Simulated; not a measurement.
Task: Coulomb parameter of the 5f shell of the uranium ion U3+ in the model configuration [Rn] 5f2 7s1, as a second difference U = [E(n + 0.5) + E(n - 0.5) - 2 E(n)] / (0.5)^2 with all orbitals relaxed. "Bare": the charge of the atom changes with n. "Screened": the 7s shell takes up the change at fixed total charge, which measures U(5f,5f) + U(7s,7s) - 2 U(5f,7s). Method: Dirac Kohn-Sham, PBE, spin-unpolarised, spherical densities, finite nucleus; open shells are shared between the two j in proportion to 2j + 1; Fermi nuclear charge, rms radius 5.8571 fm; computed with a radial shooting solver on a logarithmic mesh with Libxc functionals. Estimate both.

Result: U(bare) = 13.952 eV, U(screened by 7s) = 3.766 eV.

Run times: 5 timed runs behind this took 0.26 s of wall time each, on one thread (processor not recorded).
